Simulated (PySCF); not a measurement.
Cartesian coordinates in Å; atom numbers follow the order of the lines, from 1:
```xyz
13

Mo    0.4910   -0.0105    0.4052
O     0.5497    0.0549    2.0821
O     2.0804   -0.0831   -0.1278
O    -0.3364    1.5023   -0.2629
C    -0.2623    2.8976   -0.2138
H    -0.3312    3.2595    0.8257
H    -1.1014    3.3183   -0.7897
H     0.6826    3.2548   -0.6566
O    -0.4329   -1.5090   -0.1541
C    -0.3398   -2.9002   -0.2489
H     0.6052   -3.2009   -0.7320
H    -1.1802   -3.2724   -0.8554
H    -0.3942   -3.3634    0.7503
```

Computational details: KT2/pcSseg-1 (def2-TZVP on Mo) with gauge-including orbitals, geometry from PBE0-D3(BJ)/def2-SVP, in PySCF 2.14.0 with density-fitted response routines (one averaged value for each set of equivalent atoms, one computed conformer, scalar relativity only through the core potential, isolated molecule).

δ = σ(ref) − σ, references computed at the same level: ¹³C (σref 183.22) and ¹H (σref 31.18) against TMS; ¹⁷O (σref 330.66) vs H2O.

```
               atoms  nucleus  count  δ (ppm)
               O2/O3      ¹⁷O      2    863.1
H6/H7/H8/H11/H12/H13       ¹H      6        ?
               O4/O9      ¹⁷O      2    258.2
              C5/C10      ¹³C      2        ?
```

**Question.** Estimate the values marked ?.

**Answer.** 
- C5/C10: 70.7 ppm, carbon bonded to O, 3 H
- H6/H7/H8/H11/H12/H13: 4.52 ppm, hydrogen on a carbon bonded to O

Mo is described by an effective core potential, so it has no shielding of its own here; spin–orbit effects on the atoms bonded to it, which can be large, are absent, and the values of these neighbours are rough. Shifts are as computed, not scaled to solution data. Of 1309 compounds with measured shifts, 239 miss one by over three times the rms of a fit or turn the order of signals round; such compounds aren't used in these exercises. Unscaled 17O shifts of doubly bonded oxygen tend to come out too high, by tens of ppm or more. Experimental scales use liquid or dissolved standards, which lie at an offset from isolated H2O (liquid H2O: subtract about 36 ppm).

Run time: the KT2/pcSseg-1 Mo:def2-TZVP NMR shielding run behind this (13 atoms in its input) took 30 s of wall time on one thread of Arm Neoverse V2, with a peak memory of 1.2 GiB. The host was shared, so the time is rough.
